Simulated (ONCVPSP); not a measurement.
# Md: one change to an ONCV potential, before and after

ONCVPSP 4.0.1 input, shortened (lines: element, Z, core and valence counts, functional; n l f; lmax; l rc ep ncon nbas qcut; lloc lpopt rc5 dvloc0; l nproj debl; icmod fcfact rcfact), PBEsol, fully relativistic:

```
  Md 101.00   13    4  -116133      upf
    1    0    2.00
    2    0    2.00
    2    1    6.00
    3    0    2.00
    3    1    6.00
    3    2   10.00
    4    0    2.00
    4    1    6.00
    4    2   10.00
    4    3   14.00
    5    0    2.00
    5    1    6.00
    5    2   10.00
    5    3   13.00
    6    0    2.00
    6    1    6.00
    7    0    2.00
    3
    0    2.00    0.00    4    9    6.80
    1    2.00    0.00    4    7    8.30
    2    1.60    0.15    3    7    5.90
    3    0.90    0.00    4    7   14.40
    4    5    0.65    0.00
    0    2    0.80
    1    2    1.10
    2    2    0.80
    3    2    3.20
    3    1.75    1.75
```

Open shells are filled in proportion to 2j + 1.

Change: local potential polynomial inside 0.65 bohr (lpopt 5, dvloc0 7.5 Ha).

Cutoffs: the cutoffs (Ha) at which the residual kinetic energy of the hardest occupied pseudo-wave falls to 1 and 0.1 mHa per electron; they do not see the model core or the augmentation charge, which bear on the density cutoff. Errors are all-electron minus pseudo energies relative to the spin-unpolarised reference configuration.

Q: Predict the effect on cutoff, ghosts and configuration errors.

A: The potential gets neither clearly harder nor softer (97 Ha and 205 Ha → 97 Ha and 205 Ha); both files keep a bound ghost (d, p, s); the lowest positive-energy flag moves from none to s at 2.3 eV; the number of tests with a reliable result goes from 4 to 3; of the 3 tests that both files solve, the error grows in 0 and shrinks in 1 by more than 15 % and 0.3 meV (median size 0.5 → 0.5 meV); the range in which the p3/2 phases agree widens (upper end 2.8 → at the end of the scan).

```tsv
quantity	base	changed
cutoff, loose	97 Ha	97 Ha
cutoff, tight	205 Ha	205 Ha
bound ghosts	s, p3/2, d5/2, p1/2, d3/2	s, p3/2, d5/2, p1/2, d3/2
GHOST(+) flags under 300 eV	none	s at 2.3 eV, p3/2 at 184.8 eV
tests with a reliable result	4 of 4	3 of 4
error for 5f13 6s2 6p6 7s1, meV [ΔE 6.86 eV]	+0.5	+0.5
error for 5f13 6s2 6p6 7s0, meV [ΔE 19.57 eV]	+0.3	-0.3
error for 5f13 6s2 6p5 7s2, meV [ΔE 32.41 eV]	-42	-28
s: phases at 2.02 bohr within 0.05 rad from the reference energy up to (Ha; the scan ends near 5)	to the end of the scan	to the end of the scan
p3/2: phases at 2.02 bohr within 0.05 rad from the reference energy up to (Ha; the scan ends near 5)	2.8	to the end of the scan
p1/2: phases at 2.02 bohr within 0.05 rad from the reference energy up to (Ha; the scan ends near 5)	to the end of the scan	to the end of the scan
d5/2: phases at 1.62 bohr within 0.05 rad from the reference energy up to (Ha; the scan ends near 5)	4.6	5.0
d3/2: phases at 1.62 bohr within 0.05 rad from the reference energy up to (Ha; the scan ends near 5)	to the end of the scan	to the end of the scan
f7/2: phases at 0.91 bohr within 0.05 rad from the reference energy up to (Ha; the scan ends near 5)	to the end of the scan	to the end of the scan
f5/2: phases at 0.91 bohr within 0.05 rad from the reference energy up to (Ha; the scan ends near 5)	to the end of the scan	to the end of the scan
rms error of d²Exc/dni dnj with the model core, mHa	2.64	2.64
```

 A true bound ghost makes a file unfit for plane-wave use even where its test errors are small: the radial tests pick states by their node count and pass the ghost by.

Timing: of two timed runs behind this, the shorter took 10 s of wall time and the longer 12 s, on one thread (processor not recorded).
